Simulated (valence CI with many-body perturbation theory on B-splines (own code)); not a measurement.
# Energy levels of Sg III

Method: relativistic CI+MBPT: four valence electrons over a frozen Dirac-Fock core [Rn] 5f14, a basis of 7 s, 7 p, 8 d, 6 f, 4 g, 1 h functions for each j, with the one-electron correlation potential Σ1 (screened to all orders), the two-electron term Σ2, the three-electron term Σ3, Breit, model QED; selected single and double excitations, second order for the rest, scaled by the run's own slope (own B-spline code, finite nucleus).

No measured levels were compared; by estimate terms of the open shell hold to 2 to 4 % of their energy, and close levels can change places; different configurations can be misplaced against each other by 1,000 to 8,000 cm⁻¹. Among the levels kept, up to 410 cm⁻¹ of a level comes from second order outside the variational space, and about a tenth of that is noise between levels of different J, which matters for small intervals.

Levels 46 to 90 of 204, with energies above the lowest level, (6d3/2^3 7s) J=1. "Leading %" is the weight of the configuration and term that name the level; weights of strongly mixed levels are sums over their largest components and can fall short. In the jj column 3d3/2^4 stands for four electrons in 3d with j = 3/2. Lifetimes count E1, E2, E3, M1 and M2 decay at the calculated energies, and are blank where another channel may lead or the interval is too uncertain; long ones can be off by a factor of two.

```tsv
No.	Configuration	Term	J	E (cm⁻¹)	Leading %	g	Lifetime	Second component	Leading jj
46	6d⁴	³H	6	38537	44	1.100	175 ms	39 % 6d⁴ ¹I	6d3/2^2 6d5/2^2 (81 %)
47	6d³7s	³H	5	39849	28	1.058	38.2 ms	28 % 6d⁴ ³H	6d3/2 6d5/2^2 7s (52 %)
48	6d³7s	³F	3	40510	36	0.993	18.4 ms	23 % 6d⁴ ³G	6d3/2 6d5/2^2 7s (50 %)
49	6d³7s	³P	0	40678	61		10.8 ms	10 % 6d⁴ ¹S	6d3/2 6d5/2^2 7s (57 %)
50	6d³7s	³F	4	40937	43	1.164	32.5 ms	19 % 6d⁴ ³G	6d3/2 6d5/2^2 7s (37 %)
51	6d⁴	³D	1	42155	35	1.123	1.04 ms	29 % 6d³7s ³P	6d3/2^2 6d5/2^2 (37 %)
52	6d³7s	¹H	5	42383	58	1.060	22.1 ms	19 % 6d³7s ³G	6d3/2 6d5/2^2 7s (43 %)
53	6d⁴	³F	2	43464	34	0.931	436 μs	24 % 6d³7s ³D	6d3/2^2 6d5/2^2 (44 %)
54	6d³7s	³F	4	44656	22	1.097	16.1 ms	18 % 6d⁴ ³H	6d3/2 6d5/2^3 (48 %)
55	6d⁴	³D	2	45542	30	1.036	11.5 ms	21 % 6d³7s ³F	6d3/2 6d5/2^2 7s (36 %)
56	6d⁴	³D	3	45910	30	1.240	11.1 ms	27 % 6d³7s ³D	6d3/2^2 6d5/2^2 (28 %)
57	6d²7s7p	⁵G°	3	46021	46	1.003	16.1 ns	23 % 6d²7s7p ³F°	6d3/2^2 7s 7p1/2 (69 %)
58	6d²7s7p	⁵G°	2	46387	32	0.779	8.38 ns	11 % 6d²7s7p ⁵F°	6d3/2^2 7s 7p1/2 (49 %)
59	6d²7s7p	⁵F°	1	46639	28	0.414	8.05 ns	25 % 6d²7s7p ³D°	6d3/2^2 7s 7p1/2 (42 %)
60	6d³7s	³P	2	47455	30	1.296	436 μs	13 % 6d²7s² ³P	6d5/2^3 7s (35 %)
61	6d³7s	³D	1	48090	46	0.780	5.71 ms	20 % 6d³7s ¹P	6d3/2 6d5/2^2 7s (59 %)
62	6d⁴	¹I	6	49322	57	1.070	32.7 ms	39 % 6d⁴ ³H	6d3/2 6d5/2^3 (92 %)
63	6d²7s²	¹S	0	49685	44		2.91 ms	15 % 6d⁴ ¹S	6d5/2^2 7s^2 (56 %)
64	6d⁴	³F	3	49805	36	1.129	4.19 ms	16 % 6d⁴ ³D	6d3/2 6d5/2^3 (58 %)
65	6d⁴	³G	5	49817	67	1.167	20.1 ms	17 % 6d⁴ ³H	6d3/2 6d5/2^3 (81 %)
66	6d³7s	³D	2	50697	25	1.091	2.32 ms	23 % 6d³7s ¹D	6d3/2 6d5/2^2 7s (51 %)
67	6d⁴	³P	1	51739	37	1.297	1.03 ms	23 % 6d³7s ³P	6d3/2 6d5/2^3 (52 %)
68	6d³7s	³F	4	52249	24	1.101	8.50 ms	20 % 6d³7s ¹G	6d5/2^3 7s (50 %)
69	6d²7s7p	⁵F°	2	53883	22	0.911	2.63 ns	20 % 6d³7p ⁵G°	6d3/2^3 7p1/2 (26 %)
70	6d³7p	³D°	1	54339	27	0.773	2.19 ns	11 % 6d³7p ⁵F°	6d3/2^2 7s 7p1/2 (33 %)
71	6d⁴	³F	4	54342	49	1.136	4.10 ms	27 % 6d⁴ ¹G	6d3/2^2 6d5/2^2 (60 %)
72	6d³7p	⁵G°	2	54787	27	0.979	3.67 ns	9 % 6d²7s7p ³P°	6d3/2^2 6d5/2 7p1/2 (40 %)
73	6d²7s7p	⁵F°	3	54893	22	1.154	6.48 ns	16 % 6d²7s7p ⁵G°	6d3/2 6d5/2 7s 7p1/2 (68 %)
74	6d²7s7p	⁵D°	0	55102	26		4.63 ns	14 % 6d²7s7p ³P°	6d3/2^2 7s 7p1/2 (55 %)
75	6d⁴	³P	2	56431	62	1.386		11 % 6d³7s ¹D	6d3/2 6d5/2^3 (33 %)
76	6d²7s7p	⁵G°	4	56546	48	1.145	8.39 ns	11 % 6d²7s7p ⁵F°	6d3/2 6d5/2 7s 7p1/2 (75 %)
77	6d³7s	³D	3	56668	52	1.241	293 μs	14 % 6d³7s ³F	6d5/2^3 7s (48 %)
78	6d²7s7p	⁵G°	2	57030	16	0.848	4.25 ns	14 % 6d7s²7p ³F°	6d3/2^2 7s 7p1/2 (27 %)
79	6d⁴	³F	2	57148	42	0.908		28 % 6d³7s ³D	6d3/2^2 6d5/2^2 (29 %)
80	6d²7s7p	³D°	1	57561	19	0.832	2.16 ns	14 % 6d³7p ³D°	6d3/2^2 6d5/2 7p1/2 (29 %)
81	6d³7s	³D	1	57619	62	0.601	898 μs	22 % 6d⁴ ³D	6d5/2^3 7s (40 %)
82	6d²7s7p	⁵D°	0	58919	49		3.72 ns	12 % 6d³7p ³P°	6d3/2 6d5/2 7s 7p1/2 (40 %)
83	6d²7s7p	⁵P°	1	59041	16	1.443	2.75 ns	14 % 6d²7s7p ³S°	6d3/2^2 7s 7p1/2 (29 %)
84	6d7s²7p	³F°	2	59356	18	1.061	3.24 ns	11 % 6d³7p ³D°	6d3/2^2 6d5/2 7p1/2 (37 %)
85	6d³7p	⁵G°	3	59415	46	0.959	2.49 ns	11 % 6d²7s7p ³G°	6d3/2^2 6d5/2 7p1/2 (62 %)
86	6d⁴	¹S	0	59431	47		147 μs	19 % 6d²7s² ¹S	6d3/2 6d5/2^3 (61 %)
87	6d⁴	³F	3	60160	53	1.110	551 μs	16 % 6d⁴ ³D	6d3/2 6d5/2^3 (64 %)
88	6d⁴	³P	2	60863	39	1.305	167 μs	13 % 6d³7s ³P	6d3/2^2 6d5/2^2 (31 %)
89	6d²7s7p	⁵D°	1	61221	55	1.544	3.67 ns	11 % 6d²7s7p ⁵P°	6d3/2 6d5/2 7s 7p1/2 (75 %)
90	6d³7p	³G°	5	61249	11	1.130	5.41 ns	10 % 6d³7p ³H°	6d3/2^2 6d5/2 7p1/2 (47 %)
```

Where two levels of one J and parity lie close, their mixing, g and order are uncertain.

Time and hardware: the run behind this took 5.1 min of wall time on one thread of Intel Xeon at 2.3 GHz. The host was shared with other jobs.
